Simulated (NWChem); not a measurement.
Species: C₂H₇FOSi; SMILES [SiH3][C@H](CO)F

```xyz
12

O     -0.1101     1.9748    -0.2101
C     -1.0223     0.9685     0.1350
C     -0.4784    -0.3321    -0.4273
F     -1.2638    -1.3696     0.0492
Si     1.3487    -0.6332     0.0684
H     -0.3675     2.7949     0.2206
H     -1.1232     0.8435     1.2314
H     -2.0365     1.1584    -0.2698
H     -0.5579    -0.3202    -1.5301
H      1.5176    -0.3346     1.5225
H      1.6503    -2.0764    -0.1707
H      2.2842     0.1973    -0.7418
```
Atoms are numbered in this order, from 1.

Computed with NWChem. Pople sets run with spherical d functions. STO-3G and 3-21G are far too small for this property and stand as cheap habits. The geometry was optimised at PBE0/def2-SVP. No frequency run checked for a minimum. B3LYP is NWChem's, with the RPA form of VWN correlation. Field at 589 nm.

```
level           isotropic polarisability (bohr³)  anisotropy (bohr³)
--------------  --------------------------------  ------------------
B3LYP/STO-3G                                26.1                 6.1
B3LYP/6-31G*                                49.0                10.1
B3LYP/def2-SVP                        (withheld)                 9.8
```

Task: Complete the blanks.

Result: 
- B3LYP/def2-SVP, isotropic polarisability (bohr³): 52.1
